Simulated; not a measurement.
**Relative stability**

The two ends of one reaction step of C2H9AlO, closed shell (PBE0-D4/def2-TZVP).

A:

Al1  (0.331, -0.248, -0.233)
O2  (2.035, -0.366, -0.202)
C3  (-0.626, -1.646, 0.724)
C4  (-0.541, 1.126, -1.316)
H5  (0.778, 1.124, 1.853)
H6  (0.083, 1.391, 1.764)
H7  (2.602, 0.233, -0.685)
H8  (-0.998, -2.410, 0.033)
H9  (0.016, -2.151, 1.450)
H10  (-1.499, -1.254, 1.256)
H11  (0.068, 2.027, -1.427)
H12  (-0.745, 0.752, -2.325)
H13  (-1.506, 1.423, -0.893)
(Å)

B:

```csv
atom,x (Å),y (Å),z (Å)
Al1,-0.1608,0.2493,0.4887
O2,1.8543,0.0403,0.1863
C3,-0.7721,-1.5929,0.7813
C4,-0.5839,1.1335,-1.2258
H5,2.3155,0.5408,0.8691
H6,0.0331,1.1925,1.7824
H7,2.1174,0.4061,-0.6656
H8,-0.6201,-2.2260,-0.0992
H9,-0.2626,-2.0716,1.6236
H10,-1.8441,-1.6189,1.0068
H11,-0.0725,2.0935,-1.3596
H12,-0.3478,0.5054,-2.0935
H13,-1.6562,1.3480,-1.2947
```

Program: an electronic-structure code. Basis: def2-TZVPP. Cores are frozen in the correlated methods. B3LYP uses VWN-RPA correlation.

**Question.** Which structure is lower at CCSD(T), and by how much? (Judge from chemistry; the value comes from the calculation.)

**Answer.** The calculation gives: A, by 12.24 kcal/mol (electronic energy, against the other). By their contacts, A is a complex of C₂H₇AlO ([CH3][Al]([CH3])[OH]) + H₂ and B is C₂H₉AlO ([CH3][AlH]([CH3])[OH2]).

All methods give the same order:

| method | E(B) − E(A) (kcal/mol) |
| --- | --- |
| SPW92 | 9.31 |
| PBE-D4 | 12.74 |
| BLYP-D4 | 15.47 |
| r2SCAN-D4 | 13.06 |
| B97M-V | 9.79 |
| PBE0-D4 | 11.11 |
| B3LYP-D4 | 13.84 |
| r2SCAN0-D4 | 11.77 |
| BHLYP-D4 | 12.13 |
| CAM-B3LYP-D4 | 12.74 |
| wB97X-V | 11.90 |
| wB97M-V | 12.32 |
| B2PLYP | 13.84 |
| PBE-QIDH | 11.27 |
| RPA on PBE | 12.08 |
| HF | 11.01 |
| MP2 | 13.85 |
| CCSD | 11.88 |
| CCSD(T) | 12.24 |

No T1 diagnostic of these runs exceeds 0.011.

Labels in which every atom is bracketed show which atoms are joined, not bond orders.

For scale, one of the runs: CCSD(T)/def2-TZVPP, 261 basis functions, launched by `dft run in.yaml --threads 4 --pin off --events-out ev --progress --plain --max-ram 9574MiB`. The run took 110 s on 4 CPU threads of an Arm Neoverse V1 (shared host), with 6.1 GiB of host memory at its peak.
